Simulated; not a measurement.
Species: Tm+. Configuration: [Xe] 4f14 (not the ground configuration).

All-electron calculation, Dirac Kohn-Sham, OLYP, spin-unpolarised, spherical densities, finite nucleus; Fermi nuclear charge, rms radius 5.2256 fm. Program: a radial shooting solver on a logarithmic mesh with Libxc functionals.

Energy parts (eV):
part                      energy
total                 -369676.57
kinetic                409217.76
electron-nucleus      -916207.86
Hartree                145266.61
exchange-correlation    -7953.07

Orbitals (lengths in bohr, moments of r in powers of bohr; r(90%) holds 90 % of the orbital's charge):
orbital	occ.	eigenvalue (eV)	r(90%)	<r^4>	<1/r>	<r^2>
1s1/2	2	-59198.24	0.0363	8.087e-07	79.05	0.0005487
2s1/2	2	-9988.034	0.131	0.0001243	19.05	0.008457
2p1/2	2	-9522.175	0.116	0.00007586	19.03	0.006089
2p3/2	4	-8542.196	0.126	0.0001046	16.42	0.007303
3s1/2	2	-2244.941	0.324	0.004690	6.980	0.05569
3p1/2	2	-2039.686	0.316	0.004195	6.898	0.05145
3p3/2	4	-1832.605	0.335	0.005327	6.229	0.05824
3d3/2	4	-1482.377	0.307	0.003716	6.118	0.04570
3d5/2	6	-1437.043	0.313	0.003999	5.956	0.04758
4s1/2	2	-441.8953	0.716	0.1144	2.920	0.2801
4p1/2	2	-359.3028	0.738	0.1280	2.811	0.2921
4p3/2	4	-312.5762	0.784	0.1636	2.578	0.3300
4d3/2	4	-176.6759	0.851	0.2270	2.355	0.3718
4d5/2	6	-168.1758	0.869	0.2462	2.298	0.3870
5s1/2	2	-55.1882	1.80	4.621	1.073	1.746
5p1/2	2	-33.3103	2.10	8.473	0.9320	2.291
5p3/2	4	-27.8446	2.29	12.03	0.8477	2.711
4f5/2	6	-4.5249	1.54	8.907	1.655	1.146
4f7/2	8	-3.3876	1.67	21.02	1.605	1.461

The highest occupied level is 4f7/2 at -3.388 eV. Summed over all electrons, <r^2> = 44.73 bohr^2, which gives a Langevin (diamagnetic) susceptibility term of -35.4 x 10^-6 cm^3/mol. The electron density at the nucleus is 9.498e+05 e/bohr^3.

Empty levels of this run are not shown, since the potential may be unsettled where no density lies.

Timing: the calculation behind this took 0.58 s of wall time on one thread (processor not recorded).
